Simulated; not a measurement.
A geometry relaxed with PBE0-D4/def2-SVP, charge 0, multiplicity 1:

```xyz
25

S     -5.0106    -0.7966    -0.0328
C     -3.2966    -0.3817     0.0090
C     -2.8372     0.9343     0.2262
C     -1.4859     1.2074     0.2501
C     -0.5178     0.1990     0.0613
C     -0.9845    -1.1260    -0.1575
C     -0.0389    -2.1848    -0.3544
C      1.2977    -1.9424    -0.3353
C      1.8115    -0.6229    -0.1181
C      3.2028    -0.3838    -0.1003
C      3.7041     0.8842     0.1086
C      2.8169     1.9559     0.3067
C      1.4520     1.7447     0.2931
C      0.9091     0.4587     0.0819
C     -2.3680    -1.3921    -0.1797
H     -5.4789     0.4484     0.1903
H     -3.5534     1.7455     0.3770
H     -1.1725     2.2380     0.4211
H     -0.4177    -3.1963    -0.5210
H      2.0102    -2.7574    -0.4867
H      3.8804    -1.2274    -0.2559
H      4.7828     1.0559     0.1203
H      3.2071     2.9629     0.4727
H      0.7880     2.5958     0.4498
H     -2.7008    -2.4194    -0.3498
```

Q: Write the SMILES and the bond lengths and angles.

A: `Sc1ccc2c(ccc3ccccc32)c1`
Bonds (Å): S1–C2 1.764, S1–H16 1.349, C2–C3 1.411, C2–C15 1.385, C3–C4 1.379, C3–H17 1.093, C4–C5 1.411, C4–H18 1.091, C5–C6 1.422, C5–C14 1.451, C6–C7 1.433, C6–C15 1.409, C7–C8 1.359, C7–H19 1.093, C8–C9 1.433, C8–H20 1.093, C9–C10 1.412, C9–C14 1.423, C10–C11 1.379, C10–H21 1.093, C11–C12 1.405, C11–H22 1.092, C12–C13 1.381, C12–H23 1.093, C13–C14 1.412, C13–H24 1.091, C15–H25 1.093. Bond angles (°): C2–S1–H16 96.7, S1–C2–C3 122.6, S1–C2–C15 118.5, C3–C2–C15 118.9, C2–C3–C4 120.4, C2–C3–H17 120.0, C4–C3–H17 119.5, C3–C4–C5 121.9, C3–C4–H18 118.1, C5–C4–H18 119.9, C4–C5–C6 117.5, C4–C5–C14 123.0, C6–C5–C14 119.5, C5–C6–C7 119.5, C5–C6–C15 120.0, C7–C6–C15 120.4, C6–C7–C8 121.0, C6–C7–H19 118.4, C8–C7–H19 120.6, C7–C8–C9 121.3, C7–C8–H20 120.4, C9–C8–H20 118.3, C8–C9–C10 120.8, C8–C9–C14 119.6, C10–C9–C14 119.6, C9–C10–C11 121.0, C9–C10–H21 118.6, C11–C10–H21 120.4, C10–C11–C12 119.5, C10–C11–H22 120.3, C12–C11–H22 120.1, C11–C12–C13 120.4, C11–C12–H23 119.9, C13–C12–H23 119.7, C12–C13–C14 121.4, C12–C13–H24 118.7, C14–C13–H24 119.9, C5–C14–C9 119.1, C5–C14–C13 122.9, C9–C14–C13 118.0 (the first ones only).
